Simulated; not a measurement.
**Molecular dynamics of BBrH4O**

Input:

```yaml
crystal:
  periodic: [false, false, false]
  atoms:
    - { symbol: B, position_ang: [0.051262, -0.32488, -0.081433] }
    - { symbol: H, position_ang: [0.11249, -0.167769, 1.13185] }
    - { symbol: O, position_ang: [1.181858, -0.548211, -0.773006] }
    - { symbol: H, position_ang: [1.633085, -1.35061, -1.022233] }
    - { symbol: H, position_ang: [-1.017837, -0.216412, -0.648043] }
    - { symbol: Br, position_ang: [-0.103242, 3.083189, 1.623044] }
    - { symbol: H, position_ang: [-0.000215, 1.657493, 1.589121] }
basis:
  gaussian: { orbitals: def2-SVP }
hamiltonian:
  xc: pbe0
md:
  timestep: 0.5
  n_steps: 200
  ensemble: nve
  temperature: 300.0
  initial_velocities: maxwell_boltzmann
  seed: 10263
```

Command:

```bash
$ dft run input.yaml --threads 1 --pin off --max-ram 2048MiB --backend cpu --events-out ev --progress --plain --runs-dir out
```

It starts at the highest image of a converged band. Of that band: The profile has 2 maxima (images 2, 5) with wells between them (image 3): this band takes more than one step, which may be the mechanism or a detour left from its start path. A vibrational analysis at the climbing image gives one clearly imaginary mode, 907i cm⁻¹: a first-order saddle point.

Output, in part (one step line in 7, the closing report, with atoms numbered from 0):

```
md step     0: t =     0.00 fs  T =   300.0 K  F+E_penalty+E_count = -72813.03360715 eV  E_kin = 0.193890 eV  conserved = -72812.83971715 eV  (24 SCF iters)
md step     7: t =     3.50 fs  T =   104.1 K  F+E_penalty+E_count = -72812.90561784 eV  E_kin = 0.067305 eV  conserved = -72812.83831247 eV  (24 SCF iters)
md step    14: t =     7.00 fs  T =   240.5 K  F+E_penalty+E_count = -72812.99485890 eV  E_kin = 0.155414 eV  conserved = -72812.83944446 eV  (31 SCF iters)
md step    21: t =    10.50 fs  T =   120.8 K  F+E_penalty+E_count = -72812.91595446 eV  E_kin = 0.078086 eV  conserved = -72812.83786841 eV  (31 SCF iters)
md step    28: t =    14.00 fs  T =   409.8 K  F+E_penalty+E_count = -72813.10433434 eV  E_kin = 0.264886 eV  conserved = -72812.83944870 eV  (31 SCF iters)
md step    35: t =    17.50 fs  T =   472.3 K  F+E_penalty+E_count = -72813.14351775 eV  E_kin = 0.305250 eV  conserved = -72812.83826810 eV  (29 SCF iters)
md step    42: t =    21.00 fs  T =   969.9 K  F+E_penalty+E_count = -72813.46689389 eV  E_kin = 0.626824 eV  conserved = -72812.84007008 eV  (30 SCF iters)
md step    49: t =    24.50 fs  T =   941.3 K  F+E_penalty+E_count = -72813.44723982 eV  E_kin = 0.608388 eV  conserved = -72812.83885198 eV  (29 SCF iters)
md step    56: t =    28.00 fs  T =   771.5 K  F+E_penalty+E_count = -72813.33800973 eV  E_kin = 0.498629 eV  conserved = -72812.83938092 eV  (29 SCF iters)
md step    63: t =    31.50 fs  T =   407.3 K  F+E_penalty+E_count = -72813.10166868 eV  E_kin = 0.263213 eV  conserved = -72812.83845612 eV  (30 SCF iters)
md step    70: t =    35.00 fs  T =   430.8 K  F+E_penalty+E_count = -72813.11791957 eV  E_kin = 0.278458 eV  conserved = -72812.83946195 eV  (30 SCF iters)
md step    77: t =    38.50 fs  T =   477.2 K  F+E_penalty+E_count = -72813.14783109 eV  E_kin = 0.308426 eV  conserved = -72812.83940506 eV  (31 SCF iters)
md step    84: t =    42.00 fs  T =   548.9 K  F+E_penalty+E_count = -72813.19359396 eV  E_kin = 0.354756 eV  conserved = -72812.83883764 eV  (31 SCF iters)
md step    91: t =    45.50 fs  T =   792.8 K  F+E_penalty+E_count = -72813.35138108 eV  E_kin = 0.512380 eV  conserved = -72812.83900123 eV  (29 SCF iters)
md step    98: t =    49.00 fs  T =  1033.5 K  F+E_penalty+E_count = -72813.50725923 eV  E_kin = 0.667969 eV  conserved = -72812.83929032 eV  (30 SCF iters)
md step   105: t =    52.50 fs  T =   858.0 K  F+E_penalty+E_count = -72813.39417917 eV  E_kin = 0.554526 eV  conserved = -72812.83965361 eV  (29 SCF iters)
md step   112: t =    56.00 fs  T =   325.9 K  F+E_penalty+E_count = -72813.04899844 eV  E_kin = 0.210648 eV  conserved = -72812.83835046 eV  (31 SCF iters)
md step   119: t =    59.50 fs  T =   423.9 K  F+E_penalty+E_count = -72813.11303151 eV  E_kin = 0.273968 eV  conserved = -72812.83906339 eV  (24 SCF iters)
md step   126: t =    63.00 fs  T =   778.6 K  F+E_penalty+E_count = -72813.34221356 eV  E_kin = 0.503223 eV  conserved = -72812.83899089 eV  (30 SCF iters)
md step   133: t =    66.50 fs  T =   982.3 K  F+E_penalty+E_count = -72813.47456680 eV  E_kin = 0.634839 eV  conserved = -72812.83972802 eV  (29 SCF iters)
md step   140: t =    70.00 fs  T =   737.2 K  F+E_penalty+E_count = -72813.31508439 eV  E_kin = 0.476476 eV  conserved = -72812.83860845 eV  (30 SCF iters)
md step   147: t =    73.50 fs  T =   768.8 K  F+E_penalty+E_count = -72813.33637858 eV  E_kin = 0.496905 eV  conserved = -72812.83947386 eV  (30 SCF iters)
md step   154: t =    77.00 fs  T =   721.2 K  F+E_penalty+E_count = -72813.30534073 eV  E_kin = 0.466099 eV  conserved = -72812.83924140 eV  (30 SCF iters)
md step   161: t =    80.50 fs  T =   550.9 K  F+E_penalty+E_count = -72813.19524483 eV  E_kin = 0.356040 eV  conserved = -72812.83920504 eV  (29 SCF iters)
md step   168: t =    84.00 fs  T =   352.2 K  F+E_penalty+E_count = -72813.06610389 eV  E_kin = 0.227623 eV  conserved = -72812.83848064 eV  (31 SCF iters)
md step   175: t =    87.50 fs  T =   638.1 K  F+E_penalty+E_count = -72813.25131066 eV  E_kin = 0.412394 eV  conserved = -72812.83891653 eV  (30 SCF iters)
md step   182: t =    91.00 fs  T =  1098.6 K  F+E_penalty+E_count = -72813.54986240 eV  E_kin = 0.710008 eV  conserved = -72812.83985451 eV  (29 SCF iters)
md step   189: t =    94.50 fs  T =  1019.0 K  F+E_penalty+E_count = -72813.49780361 eV  E_kin = 0.658566 eV  conserved = -72812.83923716 eV  (30 SCF iters)
md step   196: t =    98.00 fs  T =   778.1 K  F+E_penalty+E_count = -72813.34211819 eV  E_kin = 0.502858 eV  conserved = -72812.83925969 eV  (34 SCF iters)
md step   200: t =   100.00 fs  T =   645.7 K  F+E_penalty+E_count = -72813.25688886 eV  E_kin = 0.417303 eV  conserved = -72812.83958594 eV  (27 SCF iters)
Total energy: -72813.25691494 eV, -2675.8378370258 hartree
Atom 0 at    -0.002289    -0.709359    -0.106810 Å, force    -0.653357     0.699697    -2.457226 eV/Å
Atom 1 at    -0.181252    -1.405403     0.835536 Å, force     0.547409     0.079653     0.906263 eV/Å
Atom 2 at     1.194866    -0.391573    -0.682966 Å, force     0.095678    -1.143354     1.197846 eV/Å
Atom 3 at     1.230619    -0.432356    -1.641191 Å, force    -0.357261     0.651407    -0.051552 eV/Å
Atom 4 at    -1.012493    -0.353557    -0.750159 Å, force     0.359402    -0.265234     0.406315 eV/Å
Atom 5 at    -0.095959     3.105640     1.613605 Å, force    -0.260087     0.471691    -0.262232 eV/Å
Atom 6 at     0.481193     1.971371     2.197791 Å, force     0.268216    -0.493861     0.260586 eV/Å
Dipole moment:     0.129964    -0.167019    -0.200827 e Å
```

All steps were run. The conserved energy stayed within 0.27 meV per atom of its start (net change 0.019 meV per atom), so the integration is sound. The kinetic energy rose, since the run started high on the potential surface and went downhill. It ends in pieces (BH3O + BrH), so much of that is their flight and rotation, not heat. A run of 0.1 ps of so small a system gives no equilibrium averages. The orbitals stay closed-shell, which can raise the energy where a bond breaks towards radicals; this wasn't checked here.

Between its relaxed ends the band would form B1–Br6, H2–H7 and break B1–H2, Br6–H7. These pairs go: B1–Br6 3.81 → 4.19 Å, H2–H7 1.89 → 3.70 Å, B1–H2 1.22 → 1.19 Å, Br6–H7 1.43 → 1.40 Å. In the last frame they stand as before the step (other bonds may differ from the relaxed reactants and products). It ends as BH3O + BrH. Pairs count as bonded within 1.25 times the sum of covalent radii (0.12 Å more for H–H).

Last frame:

```xyz
7
Properties=species:S:1:pos:R:3
B -0.002 -0.709 -0.107
H -0.181 -1.405 0.836
O 1.195 -0.392 -0.683
H 1.231 -0.432 -1.641
H -1.012 -0.354 -0.750
Br -0.096 3.106 1.614
H 0.481 1.971 2.198
```

Time of the run: 4.9 min on 1 thread of Intel(R) Xeon(R) 6975P-C (Granite Rapids) (shared host), peak memory 0.19 GiB.
